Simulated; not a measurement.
Ionisation of neutral mendelevium, [Rn] 5f13 7s2, to [Rn] 5f13 7s1 as the strength of local exchange is varied. All-electron calculation, scalar-relativistic Kohn-Sham, Slater X-alpha exchange (alpha = 2/3 is LDA exchange), no correlation, spin-polarised, spherical densities, finite nucleus; open shells are filled with parallel spins first (spin-orbit coupling, left out, can overturn this in heavy ions); Fermi nuclear charge, rms radius 5.89 fm (estimated from 0.836 A^(1/3) + 0.57 fm). Program: a radial shooting solver on a logarithmic mesh with Libxc functionals.

[
 {"alpha": "0.567", "E(Md) (hartree)": "-35500.0902", "exchange (hartree)": "-452.2551", "IE (eV)": "5.318", "-e of the level emptied (eV)": "2.938 (7s)", "<r> of it (bohr)": "3.993"},
 {"alpha": "0.647", "E(Md) (hartree)": "-35564.5940", "exchange (hartree)": "-517.0775", "IE (eV)": "5.677", "-e of the level emptied (eV)": "3.303 (7s)", "<r> of it (bohr)": "3.900"},
 {"alpha": "0.667", "E(Md) (hartree)": "-35580.7397", "exchange (hartree)": "-533.3218", "IE (eV)": "5.769", "-e of the level emptied (eV)": "3.397 (7s)", "<r> of it (bohr)": "3.877"},
 {"alpha": "0.726", "E(Md) (hartree)": "-35628.4155", "exchange (hartree)": "-581.3323", "IE (eV)": "6.047", "-e of the level emptied (eV)": "3.683 (7s)", "<r> of it (bohr)": "3.812"},
 {"alpha": "0.825", "E(Md) (hartree)": "-35708.5679", "exchange (hartree)": "-662.1939", "IE (eV)": "6.530", "-e of the level emptied (eV)": "4.186 (7s)", "<r> of it (bohr)": "3.707"},
 {"alpha": "1.047", "E(Md) (hartree)": "-35889.0029", "exchange (hartree)": "-844.8894", "IE (eV)": "7.690", "-e of the level emptied (eV)": "5.415 (7s)", "<r> of it (bohr)": "3.496"}
]

NIST Atomic Spectra Database: 6.6 +/- 0.07 eV (semi-empirical). The Delta-SCF value meets it near alpha = 0.83. Open shells are spherical and high-spin; term and fine-structure splittings are not resolved. Spin-orbit splitting is averaged out at the scalar-relativistic level.

Cost: 12 timed runs behind this needed 0.48 to 0.57 s of wall time each (median 0.51 s), on one thread (processor not recorded).
